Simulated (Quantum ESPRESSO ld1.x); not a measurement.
Values are calculated unless marked as measured or tabulated.
All-electron atom: the polonium ion Po77+ in [He] 2s2 2p3 (the NIST ground configuration). Code: ld1.x of Quantum ESPRESSO 7.5. Model: Dirac Kohn-Sham, BLYP, spin-unpolarised, spherical densities, point nucleus; open shells are shared between the two j in proportion to 2j + 1.

Radial electron density D(r) = 4 pi r^2 rho(r):

```
   r/bohr * D(r) (the largest magnitude, 115, reaches the edge; | marks zero)
0.0006577 |   *
0.0007182 |   *
0.0007905 |    *
0.0008702 |    *
0.0009502 |     *
 0.001046 |      *
 0.001151 |       *
 0.001267 |        *
 0.001384 |         *
 0.001523 |           *
 0.001677 |            *
 0.001831 |              *
 0.002016 |                *
 0.002219 |                  *
 0.002423 |                    *
 0.002667 |                       *
 0.002936 |                         *
 0.003231 |                            *
 0.003529 |                               *
 0.003884 |                                  *
 0.004276 |                                     *
 0.004669 |                                        *
 0.005139 |                                           *
 0.005657 |                                             *
 0.006178 |                                                *
   0.0068 |                                                  *
 0.007485 |                                                    *
 0.008239 |                                                     *
 0.008997 |                                                      *
 0.009904 |                                                      *
   0.0109 |                                                     *
   0.0119 |                                                    *
   0.0131 |                                                  *
  0.01442 |                                               *
  0.01575 |                                            *
  0.01734 |                                         *
  0.01909 |                                      *
  0.02101 |                                   *
  0.02294 |                                 *
  0.02525 |                                *
   0.0278 |                                *
  0.03035 |                                *
  0.03341 |                                 *
  0.03678 |                                   *
  0.04016 |                                     *
  0.04421 |                                      *
  0.04866 |                                      *
  0.05357 |                                     *
  0.05849 |                                   *
  0.06439 |                                *
  0.07088 |                           *
   0.0774 |                      *
  0.08519 |                *
  0.09378 |           *
   0.1024 |        *
   0.1127 |    *
   0.1241 |  *
   0.1366 | *
   0.1491 |*
   0.1642 *
   0.1807 *
   0.1973 *
   0.2172 *
```

D(r) has 2 maxima, at r = 0.00944, 0.0479 bohr, and minima at 0.0276 bohr, inside which lie 2.29 electrons.

Cost: the calculation behind this took 0.68 s (wall time) on one thread (processor not recorded).
